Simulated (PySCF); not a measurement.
An unknown is described by computed data only.

Formula: C4H13NOSi2.

| Quantity | Value |
| --- | --- |
| Rotational structure | rotational constants A, B, C: 2.509, 0.790, 0.771 GHz [PBE0-D3(BJ)/def2-SVP] |
| 13C NMR | chemical shifts (computed TMS as zero) by class: 64.8 (1 C), 63.2 (1 C), 6.3 (1 C), 3.2 (1 C) ppm [GIAO PBE0/pcSseg-1] |
| Triplet | lowest triplet excitation (Tamm–Dancoff): 6.07 eV [TDA CAM-B3LYP/def2-SVPD] |
| Valence photoelectron | vertical ionisation energy: 9.04 eV [ΔSCF CAM-B3LYP/def2-SVPD] |
| XPS | Si2p3/2 106.2, Si2p3/2 106.4, C1s 289.8, C1s 289.9, C1s 291.2, C1s 292.1, N1s 403.7, O1s 538.3, Si1s 1846.1, Si1s 1846.3 eV [ΔSCF SCAN, pcX-2 on the ionised atom, pcseg-1 elsewhere, spin-free X2C, 2p3/2 from a spin–orbit splitting computed afterwards within the 2p shell] |
| Dipole | 1.54 D [CAM-B3LYP/def2-SVPD] |

The electronic properties come from PySCF, for the isolated species, density fitting. Levels stand in brackets. The structure is a single PBE0-D3(BJ)/def2-SVP conformer in the gas phase; no vibrational or solvent corrections. Each NMR value is the plain mean over a class of atoms that symmetry, rotation or inversion makes alike.

**Question.** Give a SMILES that accounts for the data.

**Answer.** Numbering: `[CH3:1][O:2][CH2:3][Si@H:4]1[CH2:5][CH2:6][SiH2:7][NH:8]1`. Its formula, C4H13NOSi2, gives 1 degree of unsaturation: 1 ring and 0 π bonds in the structure found. 4 carbons fall into 4 classes; from least to most shielded: chain sp3 carbon bound to oxygen [C3] (64.8 ppm), methoxy carbon [C1] (63.2 ppm), ring sp3 carbon bound to silicon [C6] (6.3 ppm), ring sp3 carbon bound to silicon [C5] (3.2 ppm). The core levels belong to: Si2p3/2 106.2 eV, SiH silicon [Si4]; Si2p3/2 106.4 eV, SiH2 silicon [Si7]; C1s 289.8 eV, sp3 carbon bound to silicon [C5]; C1s 289.9 eV, sp3 carbon bound to silicon [C6]; C1s 291.2 eV, sp3 carbon bound to oxygen [C3]; C1s 292.1 eV, methoxy carbon [C1]; N1s 403.7 eV, nitrogen bridging silicon atoms [N8]; O1s 538.3 eV, ether oxygen [O2]; Si1s 1846.1 eV, SiH silicon [Si4]; Si1s 1846.3 eV, SiH2 silicon [Si7]. The first electron is taken from the HOMO, whose largest Löwdin shares are 0.48 on the nitrogen bridging silicon atoms, 0.11 on the SiH2 silicon, 0.10 on the SiH silicon and 0.07 on an Si–H hydrogen. The optimised geometry has point group C1 and is an asymmetric top. Structure: `COC[Si@H]1CC[SiH2]N1`. Computed isomers that give other values at the same levels: `CO[SiH2]N([SiH3])C1CC1` (rotational constant A: 1.890 GHz; this holds for the one conformer computed). The assignments are read from this structure; whether some other isomer fits the data as well wasn't checked. The mirror image fits equally.

Run times: 5 timed runs behind this (inputs of 21 atoms) took 47 s to 11 min of wall time each (median 3 min), on one thread of Intel Xeon Platinum 8488C (where recorded). Among them: PBE0/pcSseg-1 NMR shielding, 47 s; PBE0-D3(BJ)/def2-SVP geometry optimisation (2 runs), 2.2 to 11 min each; TDDFT CAM-B3LYP/def2-SVPD, 8.2 min. Each time covers all that its run computed. Some hosts were shared with other jobs.
